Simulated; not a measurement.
Basis-set extrapolation for `C[SiH2]C(F)S` (PBE0-D4/def2-TZVP geometry, frozen core, the Gaussian-basis code of the program). Multiplicity 1, RHF reference.

|  | def2-TZVPP | def2-QZVPP |
| --- | --- | --- |
| HF | -865.806793 | -865.835253 |
| MP2 correlation | -0.902447 | -0.974417 |
| CCSD(T) correlation | -0.995672 | not run |

Energies in hartree. Use E(X) = E(∞) + A·exp(−7.88·√X) for Hartree–Fock and E(X) = E(∞) + B·X^(−2.97) for correlation, with X = 3 and 4, and add CCSD(T) minus MP2 of the smaller set to the MP2 limit.

**Question.** What is the CCSD(T) energy at the basis-set limit?

**Answer.** HF limit: -865.835253 + (-0.028460) × 0.13774 = -865.83917. MP2 limit: -0.974417 + (-0.071970) × 0.74074 = -1.02773. Higher-order term: -0.995672 − (-0.902447) = -0.09323. Total: -866.96013 hartree, 4.29 eV below CCSD(T)/def2-TZVPP.

Wall times of runs on this molecule (12 atoms): PBE0-D4/def2-TZVPP single point, 2.1 s; PBE0-D4/def2-TZVP vibrational analysis, 3.7 min. They ran on 4 threads of Intel Xeon Platinum 8559C (where recorded). Some hosts were shared, and the program was a development build.
